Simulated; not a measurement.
Results of a calculation; reference values are marked as such.
Problem. The table gives one normalised radial function P(r) = r R(r) (large component) of At66+ in [Ar] 3d1 (r in bohr). Code: a radial shooting solver on a logarithmic mesh with Libxc functionals. Model: Dirac Kohn-Sham, relativistic LDA (MacDonald-Vosko exchange, VWN5 correlation), spin-unpolarised, spherical densities, finite nucleus; open shells fill j = l - 1/2 first; Fermi nuclear charge, rms radius 5.5391 fm.

r	P
0.0007354	0.0055
0.0009127	0.0082
0.001133	0.0122
0.001406	0.0182
0.001745	0.0271
0.002165	0.0401
0.002688	0.0592
0.003336	0.0868
0.00414	0.1264
0.005138	0.1825
0.006326	0.2574
0.007851	0.3632
0.009744	0.5039
0.01209	0.6845
0.01501	0.9054
0.01863	1.1567
0.02312	1.4122
0.02869	1.6217
0.03561	1.7075
0.0442	1.5715
0.05485	1.1213
0.06808	0.3213
0.08449	-0.7438
0.1049	-1.8317
0.1301	-2.5929
0.1615	-2.7378
0.2005	-2.2424
0.2488	-1.4064
0.3088	-0.6498
0.3832	-0.2086
0.4756	-0.0431

Which n and l does it have? It may be an empty orbital.

Solution. n = 3, l = 1: the number of nodes gives n - l - 1 = 1, the rise at small r points to l (this Dirac orbital starts outside the nucleus as r^gamma with gamma = sqrt((l + 1)^2 - (Z/c)^2) = 1.90; the j = 3/2 orbital of l + 1 starts with the same power, but with a smaller coefficient, and then steepens), and the extent must fit the shell. The curve is that of 3p3/2; the two j differ most near the nucleus, where j = l - 1/2 has the larger amplitude, and in heavy atoms j = l - 1/2 is also the more compact. 3p3/2: eigenvalue -7802.0 eV, 1 radial node at r = 0.0730 bohr, <r> = 0.160 bohr, 90 % of the charge inside 0.238 bohr.

Cost: the calculation behind this took 0.04 s of wall time on one thread (processor not recorded).
